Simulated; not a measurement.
Computed order of ionisation of roentgenium. At each step one electron was removed from each of the four highest sub-shells of the ion before, moves of one valence electron (up to charge 6) and the configuration listed by NIST were tried, and the lowest configuration was kept. All-electron calculation, scalar-relativistic Kohn-Sham, LDA (Slater exchange, Perdew-Wang correlation), spin-polarised, spherical densities, finite nucleus; Fermi nuclear charge, rms radius of each element as measured or else 0.836 A^(1/3) + 0.57 fm. Program: a radial shooting solver on a logarithmic mesh with Libxc functionals. Open shells are filled with parallel spins first.

species	lowest configuration found	margin to the next tried (eV)	IE (eV)
Rg	[Rn] 5f14 6d9 7s2	1.760	12.146
Rg+	[Rn] 5f14 6d8 7s2	0.698	21.912
Rg2+	[Rn] 5f14 6d8 7s1	0.588	32.283
Rg3+	[Rn] 5f14 6d8	0.060	43.319
Rg4+	[Rn] 5f14 6d7	1.001	55.861
Rg5+	[Rn] 5f14 6d6	1.942	68.954
Rg6+	[Rn] 5f14 6d5	7.149	86.444
Rg7+	[Rn] 5f14 6d4	53.613	101.06
Rg8+	[Rn] 5f14 6d3	55.417	116.10
Rg9+	[Rn] 5f14 6d2	57.330	131.52
Rg10+	[Rn] 5f14 6d1	59.373	147.23
Rg11+	[Rn] 5f14	61.583	227.18
Rg12+	[Hg] 5f14 6p5	18.812	246.77
Rg13+	[Hg] 5f14 6p4	21.575	266.52

Open shells are spherical and high-spin; term and fine-structure splittings are not resolved. Spin-orbit splitting is averaged out at the scalar-relativistic level.

Run times: 15 timed runs behind this took 0.43 to 0.55 s of wall time each (median 0.48 s), on one thread (processor not recorded).
